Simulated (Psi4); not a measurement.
The Psi4 input:
```
memory 2 GB

molecule mol {
-1 1
O    -0.676534    0.120809    1.218495
C    -0.061269    0.128940    0.108473
C     0.326122    1.211839   -0.611460
C     0.290182   -1.256711   -0.499632
H     0.903076   -1.822173    0.205539
H     0.125148    2.217325   -0.269084
H     0.850117    1.122950   -1.554894
H     0.830138   -1.163729   -1.442472
H    -0.626420   -1.825252   -0.671333
symmetry c1
}

set {
  basis 6-31g
  reference rks
  puream true
  save_jk true
  tdscf_states [5]
  tdscf_tda false
  d_convergence 1e-8
}

energy('td-pbe0')
print_variables()
```

Problem. Predict the total energy from PBE0/6-31G, TDDFT run with Psi4.

Solution. -192.2483 Eh

Problem. What is the computed number of basis functions (PBE0/6-31G, TDDFT)?

Solution. 46

Problem. Estimate the nuclear repulsion energy that PBE0/6-31G, TDDFT returns for this input.

Solution. 112.0037 Eh

Problem. What is the computed lowest singlet excitation energy found (PBE0/6-31G, TDDFT)?

Solution. 5.76 eV

6-31G has no diffuse functions, which anions need. The excitation energy belongs to this small basis and can fall much lower once diffuse functions are added.
